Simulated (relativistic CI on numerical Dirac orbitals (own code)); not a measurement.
**Radial parameters of Md⁹⁺**

These numbers are calculated, not measured: Dirac-Coulomb-Breit CI, separate exchange-only KLI orbitals for each configuration, model QED, unscaled Slater integrals (own radial code, finite nucleus).

Slater integrals F^k, G^k are unscaled and averaged over j, outside the closed core [Kr] 4d10 4f14 5p6 5d10 6p6; ζ comes from projecting the Hamiltonian with its Breit term on Σ l·s of the shell.

- 5s²5f⁶6s²: F^2(5f,5f) = 114640, F^4(5f,5f) = 76534, F^6(5f,5f) = 56864, ζ(5f) = 6319.8 cm⁻¹; <r>(5f) = 0.8872, <r^2>(5f) = 0.9094 (bohr units).
- 5s²5f⁸: F^2(5f,5f) = 112960, F^4(5f,5f) = 75297, F^6(5f,5f) = 55894, ζ(5f) = 6097.6 cm⁻¹; <r>(5f) = 0.8995, <r^2>(5f) = 0.9364 (bohr units).
- 5s²5f⁷6s: F^2(5f,5f) = 113800, F^4(5f,5f) = 75917, F^6(5f,5f) = 56381, ζ(5f) = 6207.4, G^3(5f,6s) = 53215 cm⁻¹; <r>(5f) = 0.8934, <r^2>(5f) = 0.9227, <r>(6s) = 1.13, <r^2>(6s) = 1.417 (bohr units).

Averages of the first 8 configurations, taken without configuration mixing, which lowers the lowest level and can move excited configurations by several eV; other configurations of the list can lie among them:

| Configuration | Parity | States | Average energy above the lowest level (eV) |
| --- | --- | --- | --- |
| 5s²5f⁶6s² | even | 3003 | 14.7 |
| 5s²5f⁸ | even | 3003 | 121.7 |
| 5s²5f⁷6s | odd | 6864 | 67.4 |
| 5s²5f⁵6s²7s | odd | 4004 | 77.6 |
| 5s²5f⁴6s²7s² | even | 1001 | 147.9 |
| 5s²5f⁵6s²8s | odd | 4004 | 116.9 |
| 5s²5f⁶7s² | even | 3003 | 247.9 |
| 5f⁸6s² | even | 3003 | 986.6 |

The run behind this needed 1.3 s (wall time) on one thread (processor not recorded).
